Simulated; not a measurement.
All-electron atom: Lr XV in [Hg] 5f8 6p1.

Method: scalar-relativistic Kohn-Sham, PBEsol, spin-polarised, spherical densities, finite nucleus; open shells are filled with parallel spins first (spin-orbit coupling, left out, can overturn this in heavy ions); Fermi nuclear charge, rms radius 5.95 fm (estimated from 0.836 A^(1/3) + 0.57 fm); computed with a radial shooting solver on a logarithmic mesh with Libxc functionals.

Energy parts (hartree):
part                       energy
total                 -37424.1000
kinetic                46529.1664
electron-nucleus      -96182.4001
Hartree                12792.1210
exchange-correlation    -562.9873

Orbitals (lengths in bohr, moments of r in powers of bohr):
orbital,occ.,eigenvalue (hartree),<r^4>
1s up,1,-5658.415,1.045e-07
1s down,1,-5658.412,1.045e-07
2s up,1,-1115.260,0.00001346
2s down,1,-1115.256,0.00001346
2p up,3,-885.6572,0.00001404
2p down,3,-885.6521,0.00001404
3s up,1,-298.8003,0.0004737
3s down,1,-298.7483,0.0004736
3p up,3,-236.6332,0.0006259
3p down,3,-236.5774,0.0006258
3d up,5,-191.8797,0.0004930
3d down,5,-191.8343,0.0004928
4s up,1,-88.14008,0.009052
4s down,1,-88.10408,0.009051
4p up,3,-67.91540,0.01348
4p down,3,-67.88344,0.01346
4d up,5,-50.85841,0.01644
4d down,5,-50.82246,0.01640
4f up,7,-33.96748,0.01603
4f down,7,-33.91504,0.01597
5s up,1,-28.11301,0.1392
5s down,1,-27.96263,0.1381
5p up,3,-21.48915,0.2335
5p down,3,-21.30716,0.2316
5d up,5,-15.43426,0.3966
5d down,5,-15.23113,0.3936
6s up,1,-11.29033,1.941
6s down,1,-11.07610,1.972
5f up,7,-9.67199,0.8827
5f down,1,-9.45424,0.8885
6p up,1,-9.18139,3.372
6p down,0,-8.99089,3.475

The highest occupied level is 6p up at -249.84 eV. The electron density at the nucleus is 1.78e+07 e/bohr^3 (large components only). Summed over all electrons, <r^2> = 21.81 bohr^2, which gives a Langevin (diamagnetic) susceptibility term of -17.3 x 10^-6 cm^3/mol. For comparison, the ionisation energy in NIST's Atomic Spectra Database is 290 eV (theoretical). In exact Kohn-Sham theory the highest level is minus the ionisation energy, but local and semilocal functionals leave it too shallow, through self-interaction and a potential that decays too fast; potentials with the right tail come closer. The density falls to 0.001 e/bohr^3 at r = 2.23 bohr. Spin moment in Bohr magnetons: 7. The spin density at the nucleus is -122.0 e/bohr^3 (1s -6.5, 2s -8.0, 3s -54.6, 4s 47.6, 5s -155.2, 6s 54.7).

Run time: the calculation behind this took 0.31 s (wall time) on one thread (processor not recorded).
